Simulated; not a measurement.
Consider the cleavage of the Si–Si bond: `C=C[Si](O)(O)[SiH3]` + `[OH][Ga]([OH])[Br]` → `[OH][Ga]([Br])[O][SiH3]` + `C=C[SiH](O)O`.

Gas-phase electronic energies from the program, PBE0-D4/def2-TZVP geometries. CCSD(T)/CBS is the MP2 limit (def2-TZVPP, def2-QZVPP) plus CCSD(T) − MP2 in def2-TZVPP, frozen cores. Functionals use def2-TZVPP. B3LYP here is the variant with VWN-RPA as its local correlation; programs differ in this. For Br, Ga outer-core shells are correlated without core-valence functions, which leaves a few kJ/mol of doubt a bond. Scalar relativity is left out up to krypton. One conformer a species, not always the lowest.

```json
{"level": "r2SCAN-D4", "ΔE (kJ/mol)": "-98.5"}
{"level": "PBE0-D4", "ΔE (kJ/mol)": "-88.2"}
{"level": "ωB97M-V", "ΔE (kJ/mol)": "-108.5"}
{"level": "B3LYP", "ΔE (kJ/mol)": "-106.4"}
```

(1) What does CCSD(T)/CBS give? (An estimate is asked.)

Largest T1 diagnostic among the species: 0.013.

## Answers

(1) The program gave: -107.8 kJ/mol. The listed levels differ from it by 9.3, 19.6, -0.7, 1.4 kJ/mol.

From PBE to PBE0 (25 % exact exchange), in def2-TZVPP and without D4, ΔE moves by −11.4 kJ/mol. In def2-TZVPP, CCSD(T) changes the Hartree–Fock value by +29.8 kJ/mol (the triples alone add +4.4 kJ/mol) and MP2 changes it by +23.1 kJ/mol.

CCSD(T)/CBS has its own doubt, a few kJ/mol and more with outer-core shells, so smaller differences from it don't rank the levels.

Wall-clock times of runs on species here (6 to 14 atoms): PBE0-D4/def2-TZVPP single point (4 runs), 0.9 to 8.5 s each on 2 to 4 threads, plus one NVIDIA H100 GPU for one of the runs; PBE0-D4/def2-TZVP vibrational analysis (3 runs), 27 s to 2.1 min each on 2 to 4 threads, plus one NVIDIA H100 GPU for one of the runs. They ran on various AMD EPYC and Arm Neoverse processors. The hosts and some GPUs were shared with other jobs. The program was a development build.
